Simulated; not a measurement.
C2H6F2Si can be A, `C[Si](C)(F)F`, or B, `FC[SiH2]CF`.

Program: an electronic-structure code. Geometries: PBE0-D4/def2-TZVP. ΔE: electronic, gas phase. CCSD(T)/CBS adds triple-zeta CCSD(T) − MP2 to the extrapolated MP2 energy (def2 sets, frozen cores). Functionals use def2-TZVPP. B3LYP here is the variant with VWN-RPA as its local correlation; programs differ in this. Each species was taken in one conformer, which may not be the lowest.

Which isomer does CCSD(T)/CBS put lower? Give the gap. (An estimate is asked.)

The program gave: A, by 546.1 kJ/mol.

Give E(B) − E(A) in kJ/mol with B3LYP-D4, PBE0-D4, MP2/def2-TZVPP, r2SCAN-D4, HF/def2-TZVPP, CCSD(T)/def2-TZVPP, B3LYP. (Estimate.)

The program gave: B3LYP-D4 523.6, PBE0-D4 522.7, MP2/def2-TZVPP 561.8, r2SCAN-D4 539.1, HF/def2-TZVPP 538.6, CCSD(T)/def2-TZVPP 539.0, B3LYP 521.5. None reverses the order clearly.

Largest T1 diagnostic: 0.011.

From PBE to PBE0 (25 % exact exchange), in def2-TZVPP and without D4, E(B) − E(A) moves by +16.9 kJ/mol.

Wall-clock times of runs on species here (11 atoms): PBE0-D4/def2-TZVPP single point (2 runs), 2.1 to 2.6 s each; CCSD(T)/def2-TZVPP single point (2 runs), 2.2 to 2.7 min each. They ran on 4 threads of Arm Neoverse V2. The hosts were shared, and the program was a development build.
